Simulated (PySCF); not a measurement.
**Computed vibrations of Tl(CH3)3**

Tl(CH3)3 (singlet). PySCF 2.14.0, RKS PBE, Tl def2-SVP with ECP60, C def2-SVP, H def2-SVP; non-relativistic Hamiltonian with scalar-relativistic core potentials where named; density fitting; no spin-orbit coupling. Central differences of gradients.

```xyz
13

Tl    0.0000    0.0000    0.0035
C     2.2608    0.0000   -0.0124
H     2.5979    0.0000   -1.0680
H     2.6451    0.9078    0.4894
H     2.6451   -0.9078    0.4894
C    -1.1304    1.9579   -0.0124
H    -1.2990    2.2498   -1.0680
H    -2.1087    1.8368    0.4894
H    -0.5364    2.7446    0.4894
C    -1.1304   -1.9580   -0.0124
H    -1.2989   -2.2499   -1.0680
H    -0.5363   -2.7446    0.4894
H    -2.1087   -1.8368    0.4894
```

Run from Python with OMP_NUM_THREADS=2. Where DIIS fails, smearing, a level shift and second-order steps follow.
It took 110 s on 2 threads of Arm Neoverse V1 (shared host).

Problem. What are the harmonic wavenumbers and infrared intensities?

Solution. Modes are labelled in C3v; negative numbers are unstable modes, those under 60 cm⁻¹ near the noise; a finer grid moves soft modes by up to 10 cm⁻¹.
```
cm⁻¹  km/mol  symmetry
 -73       –        a2
 -69       –         e
 -69       –         e
  90     4.7         e
  90     4.7         e
 108     0.5        a1
 410     0.2        a1
 432    47.0         e
 432    47.0         e
 607     2.5         e
 607     2.5         e
 640     0.0        a2
 699    48.0        a1
 715    69.3         e
 715    69.3         e
1098     2.8         e
1098     2.8         e
1112     0.4        a1
1372     0.0        a2
1376     0.7         e
1376     0.7         e
1380     0.0         e
1380     0.0         e
1387     6.1        a1
2986    16.3         e
2986    16.3         e
2987     0.1        a1
3097     0.7         e
3097     0.7         e
3097    20.0        a1
3114     0.0        a2
3114     7.8         e
3114     7.8         e
```

Problem. Is this a minimum?

Solution. No: 3 unstable; the lowest moves the atoms so:
```
Tl   0.00  0.00  0.00
C    0.00  0.00  0.00
H    0.00 -0.34  0.00
H    0.01  0.16 -0.29
H   -0.01  0.16  0.29
C    0.00  0.00  0.00
H    0.30  0.17  0.00
H   -0.14 -0.07 -0.29
H   -0.13 -0.09  0.29
C    0.00  0.00  0.00
H   -0.30  0.17  0.00
H    0.13 -0.09 -0.29
H    0.14 -0.07  0.29
```
